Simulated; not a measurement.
Reactions of C₃H₉F₂NSeZr (`C[Se][Zr]([F])([F])[N](C)C`).

Calculated with an electronic-structure code (gas phase, PBE0-D4/def2-TZVP geometries, no zero-point term in ΔE). CCSD(T)/CBS is the MP2 limit (def2-TZVPP, def2-QZVPP) plus CCSD(T) − MP2 in def2-TZVPP, frozen cores. def2 core potentials past Kr. For I, In, Se, Zr outer-core shells are correlated without core-valence functions, which leaves a few kJ/mol of doubt a bond. Scalar relativity is left out up to krypton. Each species was taken in one conformer, which may not be the lowest.

**Question.** Order these by ΔE at CCSD(T)/CBS, lowest first. (An estimate is asked.)
A. `C[Se][Zr]([F])([F])[N](C)C` + `CC(C)(C)[NH][In]([F])[F]` → `C[Se][In]([F])[F]` + `C[N](C)[Zr]([F])([F])[NH]C(C)(C)C`
B. `C[Se][Zr]([F])([F])[N](C)C` + `BI` → `C[N](C)[Zr]([F])([F])[I]` + `B[Se]C`
C. `C[Se][Zr]([F])([F])[N](C)C` + `[F][InH][Cl]` → `C[N](C)[Zr]([F])([F])[F]` + `C[Se][InH][Cl]`

**Answer.** C (-128.1 kJ/mol), B (-91.5 kJ/mol), A (-62.6 kJ/mol).

Largest T1 diagnostic: 0.016, for `C[N](C)[Zr]([F])([F])[F]`.

Wall-clock times of runs on species here: PBE0-D4/def2-TZVP vibrational analysis (7 runs), 7.5 s to 3.8 min each. They ran on 2 to 4 threads of various AMD EPYC and Arm Neoverse processors (where recorded), plus one NVIDIA H100 GPU for 2 of the runs. Some shared hosts and GPUs; development build.
